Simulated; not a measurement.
Basis sets compared for (Me2Ga-mu-CCH)2 (C₈H₁₄Ga₂). Charge 0, multiplicity 1. Geometry PBE-D4/def2-SVP. The program on 4 threads of Arm Neoverse V2 on a shared host; times are rough, and most runs start from earlier orbitals.

```xyz
24

Ga   -0.1855   -0.5847    1.3013
C     0.5803   -2.4021    1.4724
C    -1.1611    0.5771    2.5729
C     1.3605    0.6230    0.4762
C     2.4353    1.1159    0.8496
Ga    0.1861    0.5851   -1.3006
C    -0.5755    2.4034   -1.4812
C     1.1596   -0.5841   -2.5671
C    -1.3630   -0.6171   -0.4738
C    -2.4400   -1.1070   -0.8448
H     1.0328   -2.7182    0.5126
H    -0.2117   -3.1276    1.7469
H     1.3645   -2.4156    2.2557
H    -0.5325    0.7860    3.4618
H    -1.4217    1.5386    2.0897
H    -2.0958    0.0820    2.9044
H     3.3757    1.5475    1.1745
H    -1.3340    2.4231   -2.2894
H    -1.0592    2.7114   -0.5340
H     0.2246    3.1313   -1.7239
H     1.4620   -1.5238   -2.0653
H     2.0697   -0.0726   -2.9403
H     0.5115   -0.8360   -3.4306
H    -3.3827   -1.5355   -1.1670
```

The 6-31G sets use Cartesian d functions.

Binding counts from free atoms (Ga doublet, C triplet, H doublet) in the same basis, without a counterpoise term.

```
           level  functions  energy (Eh)  HOMO (eV)  LUMO (eV)  binding per atom (eV)  wall time
       HF/STO-3G         90   -4109.0574      -6.27       5.42                      –     0.85 s
        HF/6-31G        158   -4156.7632      -9.89       2.89                   2.92      2.6 s
 PBE-D4/def2-SVP        246   -4161.1710      -6.01      -1.84                   4.13        4 s
PBE0-D4/def2-SVP        246   -4161.2956      -7.21      -0.98                   4.08      8.5 s
```

(1) Estimate the rows for PBE-D4/def2-TZVP (with forces), PBE0-D4/def2-TZVP.

## Answers

(1) 
```
                         level  functions  energy (Eh)  HOMO (eV)  LUMO (eV)  binding per atom (eV)  wall time
PBE-D4/def2-TZVP (with forces)        428   -4162.0159      -6.13      -1.99                   4.11       11 s
             PBE0-D4/def2-TZVP        428   -4162.1302      -7.28      -1.11                   4.05       21 s
```
